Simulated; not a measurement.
Question: Predict a relaxed structure of In(NMe2Et)H3 (C4H14InN), charge 0, singlet, at r2SCAN-D4/def2-SVP.

Answer: 
```
atom   x (Å)   y (Å)   z (Å)
 In1  -1.554   1.541  -0.611
  N2   0.355   0.113  -0.261
  C3   1.059   0.056  -1.548
  C4   1.216   0.732   0.753
  C5  -0.062  -1.256   0.122
  C6  -0.858  -1.344   1.411
  H7   1.965  -0.578  -1.477
  H8   1.349   1.070  -1.857
  H9   0.391  -0.363  -2.316
 H10   0.668   0.858   1.696
 H11   2.123   0.120   0.936
 H12   1.526   1.727   0.404
 H13  -0.668  -1.641  -0.714
 H14   0.845  -1.895   0.187
 H15  -1.203  -2.380   1.548
 H16  -1.746  -0.694   1.381
 H17  -0.262  -1.076   2.296
 H18  -0.686   2.729  -1.546
 H19  -1.941   1.931   1.043
 H20  -2.516   0.350  -1.445
```
 This is one stationary point.

In the def2 sets In takes a core potential; there is no spin–orbit coupling.

Run time: the r2SCAN-D4/def2-SVP relaxation behind this (20 atoms in its input) needed 29 s on one NVIDIA H100 GPU, with 2 threads of AMD EPYC 7R13. The host and GPU were shared, and the program was a development build.
